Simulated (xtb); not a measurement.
xtb input (GFN1-xTB):

```bash
xtb mol.xyz --gfn 1 --sp --chrg 1 --uhf 1
```
mol.xyz:
```
3

Mg     0.00000000     0.00000000     0.00000000
I     -0.00000000    -0.00000000    -2.59576746
I      0.00000000     0.00000000     2.59576746
```

Output:

```
           -------------------------------------------------
          |                Calculation Setup                |
           -------------------------------------------------

           -------------------------------------------------
          |                 G F N 1 - x T B                 |
           -------------------------------------------------

        Reference                      10.1021/acs.jctc.7b00118
      * Hamiltonian:
        H0-scaling (s, p, d)           1.850000    2.250000    2.000000
        zeta-weighting                 0.000000
      * Dispersion:
        s8                             2.400000
        a1                             0.630000
        a2                             5.000000
        s9                             0.000000
      * Repulsion:
        kExp                           1.500000
        rExp                           1.000000
      * Coulomb:
        alpha                          2.000000
        third order                    atomic
        anisotropic                    false
      * Halogen bond correction:
        rad-scale                      1.300000
        damping                        0.440000

          ...................................................
          :                      SETUP                      :
          :.................................................:
          :  # basis functions                  24          :
          :  # atomic orbitals                  22          :
          :  # shells                            8          :
          :  # electrons                        15          :
          :  # halogen bonds                     0          :
          :  max. iterations                   250          :
          :  Hamiltonian                  GFN1-xTB          :
          :  restarted?                      false          :
          :  GBSA solvation                  false          :
          :  PC potential                    false          :
          :  electronic temp.          300.0000000     K    :
          :  accuracy                    1.0000000          :
          :  -> integral cutoff          0.2500000E+02      :
          :  -> integral neglect         0.1000000E-07      :
          :  -> SCF convergence          0.1000000E-05 Eh   :
          :  -> wf. convergence          0.2000000E-04 e    :
          :  Broyden damping             0.4000000          :
          :  net charge                          1          :
          :  unpaired electrons                  1          :
          ...................................................

 iter      E             dE          RMSdq      gap      omega  full diag
   1     -7.3686143 -0.736861E+01  0.163E+01    2.38       0.0  T
   2     -7.7115283 -0.342914E+00  0.108E+01    7.61       1.0  T
   3     -8.0846447 -0.373116E+00  0.483E+00    5.22       1.0  T
   4     -7.9517864  0.132858E+00  0.741E+00    2.91       1.0  T
   5     -8.1680905 -0.216304E+00  0.220E+00    4.51       1.0  T
   6     -8.1893761 -0.212856E-01  0.728E-01    4.16       1.0  T
   7     -8.1908369 -0.146080E-02  0.491E-01    4.11       1.0  T
   8     -8.1920379 -0.120100E-02  0.570E-02    4.01       1.0  T
   9     -8.1920524 -0.145726E-04  0.119E-02    4.01       4.9  T
  10     -8.1920529 -0.441789E-06  0.155E-03    4.00      37.3  T
  11     -8.1920529 -0.943372E-08  0.313E-04    4.00     184.4  T
  12     -8.1920529 -0.501451E-09  0.510E-05    4.00    1131.1  T
  13     -8.1920529 -0.102709E-10  0.169E-05    4.00    3416.3  T

   *** convergence criteria satisfied after 13 iterations ***

         #    Occupation            Energy/Eh            Energy/eV
      -------------------------------------------------------------
         1        2.0000           -1.1244699             -30.5984
         2        2.0000           -1.1235899             -30.5744
         3        2.0000           -0.7129093             -19.3992
         4        2.0000           -0.6785551             -18.4644
         5        2.0000           -0.6785551             -18.4644
         6        2.0000           -0.6739465             -18.3390
         7        1.5000           -0.6625127             -18.0279
         8        1.5000           -0.6625127             -18.0279 (HOMO)
         9                         -0.5153958             -14.0246 (LUMO)
        10                         -0.3630748              -9.8798
        11                         -0.3630748              -9.8798
        12                         -0.3028712              -8.2415
        13                         -0.3028712              -8.2415
       ...                                ...                  ...
        22                          0.3376494               9.1879
      -------------------------------------------------------------
                  HL-Gap            0.1471169 Eh            4.0033 eV
             Fermi-level           -0.6257335 Eh          -17.0271 eV

 SCC (total)                   0 d,  0 h,  0 min,  0.002 sec
 SCC setup                      ...        0 min,  0.000 sec (  2.158%)
 Dispersion                     ...        0 min,  0.000 sec (  1.004%)
 classical contributions        ...        0 min,  0.000 sec (  0.471%)
 integral evaluation            ...        0 min,  0.001 sec ( 25.884%)
 iterations                     ...        0 min,  0.001 sec ( 37.970%)
 molecular gradient             ...        0 min,  0.001 sec ( 29.141%)
 printout                       ...        0 min,  0.000 sec (  3.180%)

         :::::::::::::::::::::::::::::::::::::::::::::::::::::
         ::                     SUMMARY                     ::
         :::::::::::::::::::::::::::::::::::::::::::::::::::::
         :: total energy              -8.175507234764 Eh    ::
         :: gradient norm              0.005090147200 Eh/a0 ::
         :: HOMO-LUMO gap              4.003255216242 eV    ::
         ::.................................................::
         :: SCC energy                -8.192052893969 Eh    ::
         :: -> electrostatic           0.127627978948 Eh    ::
         :: repulsion energy           0.017707715253 Eh    ::
         :: dispersion energy         -0.001162056048 Eh    ::
         :: halogen bond corr.         0.000000000000 Eh    ::
         :: add. restraining           0.000000000000 Eh    ::
         :: total charge               1.000000000000 e     ::
         :::::::::::::::::::::::::::::::::::::::::::::::::::::

           -------------------------------------------------
          |                Property Printout                |
           -------------------------------------------------

    * Orbital Energies and Occupations

         #    Occupation            Energy/Eh            Energy/eV
      -------------------------------------------------------------
         1        2.0000           -1.1244699             -30.5984
         2        2.0000           -1.1235899             -30.5744
         3        2.0000           -0.7129093             -19.3992
         4        2.0000           -0.6785551             -18.4644
         5        2.0000           -0.6785551             -18.4644
         6        2.0000           -0.6739465             -18.3390
         7        1.5000           -0.6625127             -18.0279
         8        1.5000           -0.6625127             -18.0279 (HOMO)
         9                         -0.5153958             -14.0246 (LUMO)
        10                         -0.3630748              -9.8798
        11                         -0.3630748              -9.8798
        12                         -0.3028712              -8.2415
        13                         -0.3028712              -8.2415
        14                         -0.3026079              -8.2344
Note: The following floating-point exceptions are signalling: IEEE_DENORMAL
normal termination of xtb
        15                         -0.3026079              -8.2344
        16                         -0.3013457              -8.2000
        17                         -0.3013457              -8.2000
        18                         -0.2991696              -8.1408
        19                         -0.2160949              -5.8802
       ...                                ...                  ...
        22                          0.3376494               9.1879
      -------------------------------------------------------------
                  HL-Gap            0.1471169 Eh            4.0033 eV
             Fermi-level           -0.6257335 Eh          -17.0271 eV

  Mulliken/CM5 charges         n(s)   n(p)   n(d)
     1Mg    0.50106  0.56711   0.854  0.645  0.000
     2I     0.24947  0.21644   1.972  4.788 -0.010
     3I     0.24947  0.21644   1.972  4.788 -0.010

Wiberg/Mayer (AO) data.
largest (>0.10) Wiberg bond orders for each atom

 ---------------------------------------------------------------------------
     #   Z sym  total        # sym  WBO       # sym  WBO       # sym  WBO
 ---------------------------------------------------------------------------
     1  12 Mg   2.130 --     2 I    1.065     3 I    1.065
     2  53 I    1.352 --     1 Mg   1.065     3 I    0.287
     3  53 I    1.352 --     1 Mg   1.065     2 I    0.287
 ---------------------------------------------------------------------------

Topologies differ in total number of bonds
Writing topology from bond orders to xtbtopo.mol

 dipole moment from electron density (au)
     X       Y       Z
   0.0000   0.0000   0.0000  total (Debye):    0.000

           -------------------------------------------------
          | TOTAL ENERGY               -8.175507234764 Eh   |
          | GRADIENT NORM               0.005090147200 Eh/α |
          | HOMO-LUMO GAP               4.003255216242 eV   |
           -------------------------------------------------

------------------------------------------------------------------------
------------------------------------------------------------------------
 total:
 SCF:
```
